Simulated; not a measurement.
Md6+, configuration [Rn] 5f9. All-electron calculation, Dirac Kohn-Sham, LDA (Slater exchange, Perdew-Wang correlation), spin-unpolarised, spherical densities, finite nucleus; open shells are shared between the two j in proportion to 2j + 1; Fermi nuclear charge, rms radius 5.89 fm (estimated from 0.836 A^(1/3) + 0.57 fm). Program: a radial shooting solver on a logarithmic mesh with Libxc functionals. Some entries of the table are withheld. Estimate them.

orbital,occ.,eigenvalue (hartree),<1/r> (bohr^-1),r(max) (bohr)
1s1/2,2,-5356.226,146.2,0.006785
2s1/2,2,-1040.487,37.86,0.04186
2p1/2,2,-1008.700,37.97,0.02892
2p3/2,4,-782.6372,25.41,0.03910
3s1/2,2,-272.6526,13.60,0.1189
3p1/2,2,-257.6680,13.54,0.1092
3p3/2,4,-204.3287,10.20,0.1292
3d3/2,4,-180.6256,10.11,(1)
3d5/2,6,-170.4502,9.508,(2)
4s1/2,2,-75.43415,5.838,0.2634
4p1/2,2,-68.40423,5.738,0.2583
4p3/2,4,-53.84482,4.590,0.2961
4d3/2,4,-42.71508,4.421,0.2824
4d5/2,6,-40.14437,4.208,0.2928
4f5/2,6,-25.46764,3.975,0.2434
4f7/2,8,-24.74859,3.895,0.2479
5s1/2,2,-19.93966,2.666,0.5339
5p1/2,2,-16.99599,2.558,0.5436
5p3/2,4,-13.14168,2.118,0.6180
5d3/2,4,-8.80793,1.907,0.6514
5d5/2,6,-8.23111,1.822,0.6743
6s1/2,2,-5.23924,1.163,1.094
6p1/2,2,(3),1.062,1.167
6p3/2,4,(4),0.8904,1.347
5f5/2,3.85714,-3.36651,1.394,0.7760
5f7/2,5.14286,-3.26911,1.362,0.7905

Answer. 
(1) 3d3/2 r(max) (bohr): 0.09854
(2) 3d5/2 r(max) (bohr): 0.1037
(3) 6p1/2 eigenvalue (hartree): -4.27729
(4) 6p3/2 eigenvalue (hartree): -3.52819

Timing: the run behind this took 0.18 s on one thread (processor not recorded).
